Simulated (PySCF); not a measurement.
# Ionising SrAt

PBE0; basis Sr def2-SVP with ECP28, At def2-SVP with ECP60; scalar-relativistic core potentials; PySCF 2.14. Neutral (UKS): doublet (σ ↑), Re = 3.084 Å, ωe = 150 cm⁻¹, De = 2.96 eV, HOMO -4.28 eV, LUMO -2.32 eV.

SrAt⁺ (UKS): singlet (closed shell), Re = 2.942 Å, ωe = 188 cm⁻¹. The energies at the minima are -293.24784 hartree for SrAt and -293.04148 for SrAt⁺.

Work out the adiabatic ionisation energy, without and with harmonic zero-point energies (1 hartree = 27.2114 eV, 1 eV = 8065.5 cm⁻¹), and the change of the bond length.

At PBE0: 0.20636 hartree = 5.615 eV between the minima; the zero-point term (188.0 − 150.0)/2 cm⁻¹ = +0.002 eV makes it 5.618 eV. Re changes by -14.2 pm against the neutral. The electron leaves a σ orbital; in so polar a molecule the change of length follows mostly from the change of the ionic charges.

These are scalar-relativistic numbers at best; spin–orbit coupling would shift them, the dissociation energy most. States were picked by a PBE0 search and need not be the measured ground states.
